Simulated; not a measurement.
## Abstraction of H: C3H6Te + GeH2F → C3H5Te + GeH3F

Species: C3H6Te `C=CC[TeH]`, singlet; GeH2F `[F][GeH2]`, doublet; C3H5Te `C=CC[Te]`, doublet; GeH3F (fluorogermane) `[F][GeH3]`, singlet. A radical takes H: the energy is the difference in strength between the Te–H bond broken and the Ge–H bond made.

Shapes, held fixed at every level: PBE0-D4/def2-TZVP. Flexible molecules stand in one conformer, not always the lowest. Programs: an electronic-structure code. The zero-point and thermal change to 298 K, harmonic and unscaled (PBE0-D4/def2-TZVP), is +4.8 kJ/mol.

| level | kind | ΔH(298 K) (kJ/mol) | less CCSD(T)/def2-TZVPP |
| --- | --- | --- | --- |
| MP2/def2-TZVPP | perturbation theory | -68.6 | +2.7 |
| PBE-D4/def2-TZVPP | GGA | -52.0 | +19.3 |
| r2SCAN-D4/def2-TZVPP | meta-GGA | -60.8 | +10.5 |
| B3LYP-D4/def2-TZVPP | global hybrid | -62.0 | +9.3 |
| wB97X-V/def2-TZVPP | range-separated hybrid | -70.4 | +0.9 |
| CCSD/def2-SVP | coupled cluster or CI | -80.8 | -9.5 |
| CCSD(T)/def2-TZVPP | coupled cluster or CI | -71.3 | 0.0 |

The highest level, CCSD(T)/def2-TZVPP, gives ΔH(298 K) = -71.3 kJ/mol; the levels span -80.8 to -52.0. The column of differences is taken from that level and isn't an error. No measured value is set beside it here. Open shells run unrestricted. For atoms past krypton def2 sets carry core potentials with scalar relativity. Relativity is left out for Ge. Outer-core shells of Ge, Te are correlated in most correlated rows, in sets that cover them unevenly.

Run times: 28 timed runs behind this (inputs of 4 to 10 atoms) took 1.4 s to 7.6 min of wall time each (median 5.5 s), on 2 to 4 threads of Arm Neoverse V2 (where recorded). Of these: PBE-D4/def2-TZVPP single point (4 runs), 1.4 to 8 s each; PBE0-D4/def2-TZVP vibrational analysis (4 runs), 15 s to 2.5 min each. This isn't a like-for-like benchmark. Some hosts were shared, and the program was a development build.
